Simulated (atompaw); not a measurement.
## iodine (I): PAW (atompaw) pseudisation with PBE, scalar-relativistic reference atom.

iodine, PAW, made with atompaw 4.2.0.5 (PBE, scalar-relativistic). Core [Kr] 4d10, reference 5s1.75 5p5.25. Waves: 5s (bound): rc 1.95 bohr; 5s channel at -0.85 Ry: rc 1.95 bohr; 5p (bound): rc 1.95 bohr; 5p channel at 0.4 Ry: rc 1.95 bohr; 5d channel at 0.05 Ry: rc 1.95 bohr; 5d channel at 1.35 Ry: rc 1.95 bohr. Local part: troulliermartins scheme with l = 3 at 0 Ry, radius 1.60 bohr. Core correction: smooth core density matched at 1.00 bohr. Augmentation charge: sinc compensation charge, radius 1.50 bohr; PAW radius 1.95 bohr; waves and projectors: custom rrkj vanderbiltortho.

All-electron outer shells of the reference configuration (PBE, scalar-relativistic, ld1.x):

```json
{"shell": "4p", "level (eV)": "-127.92", "outermost node (bohr)": "0.37", "outermost maximum (bohr)": "0.72"}
{"shell": "4d", "level (eV)": "-50.61", "outermost node (bohr)": "0.35", "outermost maximum (bohr)": "0.78"}
{"shell": "5s", "level (eV)": "-17.59", "outermost node (bohr)": "0.88", "outermost maximum (bohr)": "1.70"}
{"shell": "5p", "level (eV)": "-7.22", "outermost node (bohr)": "0.96", "outermost maximum (bohr)": "2.02"}
```

Task: Estimate the cutoffs (Ry, on a coarse ladder) from which the occupation-weighted sum of valence levels, in a spherical-Bessel basis at the reference potential, stays within 10 and 1 mRy of its value at 400 Ry.

Result: 8 Ry and 35 Ry.

Task: Does the potential have ghost states?

Result: Ghost states, extra bound levels that the all-electron valence spectrum of the same l lacks: s at -525.6 eV, p at -109.0 eV, d at -49.2 eV. A true bound ghost makes a file unfit for plane-wave use.

Task: Is the overlap operator S = 1 + Σ q|β⟩⟨β| positive definite (Bessel basis up to 400 Ry)?

Result: Yes: its lowest eigenvalue is 0.12 (s channel).

Timing: the atompaw run behind this took 3.5 s (wall time) on one thread (processor not recorded).
